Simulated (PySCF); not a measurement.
## Name the molecule from its bond curve

A diatomic of charge 0 contains At. Its singlet curve at MN15 in a double-zeta basis (scalar-relativistic core potentials, PySCF), in eV from the separated fragments:

R (Å), E (eV) and a bar:
```
    1.932     -2.716 ########################
    2.021     -3.162 ###########
    2.111     -3.402 ###
    2.179     -3.483 #
    2.246     -3.502 
    2.313     -3.472 #
    2.403     -3.377 ####
    2.515     -3.199 #########
    2.650     -2.932 ##################
    2.830     -2.537 ##############################
```

The fit gives ωe = 534 cm⁻¹ and the rotational constant Bₑ = 0.3225 cm⁻¹.

Question: Which atom is the partner?

Answer: The minimum lies at 2.235 Å, so the reduced mass is 16.8576 u Å² cm⁻¹/(Bₑ·Re²) = 10.46 u. With At at 209.99 u the partner weighs about 11.0 u: B. The molecule is BAt.

These are scalar-relativistic numbers at best; spin–orbit coupling would shift them, the dissociation energy most.
